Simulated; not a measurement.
A set of 12 reactions (ligand exchange), with CCSD(T)/CBS values in kJ/mol:

```tsv
reaction	ΔE
`C=C[Si](N)(O)O` + HCl → `C=C[Si](N)(O)Cl` + H₂O	1.1
`C[CH2][Al]([SH])[O]C` + H₂S → `C[O][Al]([SH])[SH]` + `CC`	-121.5
`C=[N][Al]([NH2])[OH]` + HBr → `[NH2][Al]([OH])[Br]` + `C=N`	-106.0
`C=C([SiH3])OC` + `[OH][In]([Cl])[O][SiH3]` → `[SiH3][O][In]([Cl])[O][SiH3]` + `C=COC`	-107.2
`F[SiH2][AlH][Cl]` + CH₃SH → `C[S][AlH][Cl]` + `F[SiH3]`	-122.4
`CBB(C)[SiH3]` + HCl → `CBB([SiH3])Cl` + CH₄	-92.2
`NB(Cl)Br` + H–F → `NB(F)Br` + HCl	-45.9
`C[O][GeH2][I]` + HCl → `C[O][GeH2][Cl]` + HI	10.6
`N/C(O)=[N]\[AlH2]` + `F/C=C\S` → `F/C=C/[S][AlH2]` + `N=C(N)O`	4.2
`[SiH3][CH2][SbH2]` + HCl → `[Cl][SbH2]` + `C[SiH3]`	-74.5
`C=CN[SiH2][AlH2]` + `O[SiH2]O` → `O[SiH2][O][AlH2]` + `C=CN[SiH3]`	-114.1
`C[SiH]([SiH3])[NH][AlH2]` + H₂S → `[SiH3]S` + `C[SiH2][NH][AlH2]`	-57.6
```

Program: an electronic-structure code. Geometries: PBE0-D4/def2-TZVP. ΔE: electronic, gas phase. CCSD(T)/CBS is the MP2 limit (def2-TZVPP, def2-QZVPP) plus CCSD(T) − MP2 in def2-TZVPP, frozen cores. This one scheme is used for every species. Double bonds are as drawn, so ΔE can hold a change between cis and trans. Functionals use def2-TZVPP. B3LYP here is the variant with VWN-RPA as its local correlation; programs differ in this. Elements past krypton have def2 core potentials. For Br, Ge, I, In, Sb outer-core shells are correlated without core-valence functions, which leaves a few kJ/mol of doubt a bond. Scalar relativity is left out up to krypton. One conformer a species, not always the lowest.

Q: Give the mean, mean absolute and largest difference (level minus CCSD(T)/CBS, kJ/mol) for: r2SCAN-D4, ωB97M-V, B2PLYP, r2SCAN, PBE0, B3LYP, HF/def2-TZVPP, MP2/def2-TZVPP, SCS-MP2/def2-TZVPP, CCSD/def2-TZVPP, CCSD(T)/def2-TZVPP, MP2/def2-QZVPP, HF/CBS(def2), MP2/CBS(def2). (Estimate.)

A: Computed: 
| level | mean | mean absolute | largest |
| --- | --- | --- | --- |
| r2SCAN-D4 | 0.3 | 4.7 | 16.3 |
| ωB97M-V | -0.8 | 3.6 | -7.8 |
| B2PLYP | -2.2 | 6.1 | 12.1 |
| r2SCAN | -0.2 | 4.7 | 15.1 |
| PBE0 | 2.1 | 6.5 | 24.6 |
| B3LYP | -1.8 | 8.8 | -21.5 |
| HF/def2-TZVPP | -12.8 | 17.9 | -52.1 |
| MP2/def2-TZVPP | -1.4 | 3.8 | -10.5 |
| SCS-MP2/def2-TZVPP | -3.0 | 5.5 | -17.3 |
| CCSD/def2-TZVPP | -0.6 | 4.4 | -9.1 |
| CCSD(T)/def2-TZVPP | 0.9 | 2.9 | 6.9 |
| MP2/def2-QZVPP | -2.1 | 4.4 | -11.3 |
| HF/CBS(def2) | -13.2 | 18.5 | -56.3 |
| MP2/CBS(def2) | -2.3 | 5.0 | -12.1 |

The largest T1 diagnostic in the set is 0.016, for `C=CN[SiH2][AlH2]` (customary mark 0.02).

CCSD(T)/CBS is a level of theory with its own doubt, and the functionals carry their triple-zeta basis error, so these figures describe this set and don't rank the functionals.

Wall-clock times of runs on species here (2 to 15 atoms): PBE0-D4/def2-TZVPP single point (43 runs), 0.15 to 18 s each on 2 to 4 threads, plus one NVIDIA H100 GPU for 4 of the runs; wB97M-V/def2-TZVPP single point (43 runs), 0.55 to 50 s each on 2 to 4 threads, plus one NVIDIA H100 GPU for 4 of the runs; MP2/def2-QZVPP single point (29 runs), 3.6 to 59 s each on 2 to 4 threads, plus one NVIDIA H100 GPU for 6 of the runs; PBE0-D4/def2-TZVP vibrational analysis (29 runs), 0.8 s to 6.6 min each on 2 to 4 threads, plus one NVIDIA H100 GPU for one of the runs. They ran on various AMD EPYC, Arm Neoverse and Intel Xeon processors (where recorded). Some hosts and some GPUs were shared with other jobs. The program was a development build.
